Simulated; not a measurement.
C2H2B, SMILES `[BH-]C#C` (near-degenerate triplet) (charge -1, multiplicity 3). This triplet lies within 0.05 eV of the relaxed singlet at the level frozen-core fic-MRCISD+Q@CASSCF(2e,2o)/aug-cc-pVTZ.

Cartesian coordinates (Å):
SMILES: C([BH-])#C
```xyz
5

B     -1.3094    -0.1945     0.0404
C      0.0809    -0.1039    -0.3060
C      1.3200    -0.1188    -0.5375
H     -2.2338     0.4704     0.3986
H      2.1423    -0.0534    -1.2222
```
Charge -1, spin multiplicity 3.

Task: Give the natural occupations of the active orbitals, the CASSCF energy and the corrected energy for frozen-core SC-NEVPT2@CASSCF(6e,6o)/aug-cc-pVTZ // PBE0-D3(BJ)/def2-TZVPD run with an electronic-structure code.

Result: 
| Quantity | Result |
|---|---|
| natural occupations | 1.93, 1.93, 1.01, 1.00, 0.07, 0.06 |
| CASSCF energy | -101.5408 Ha |
| corrected energy | -101.8797 Ha |
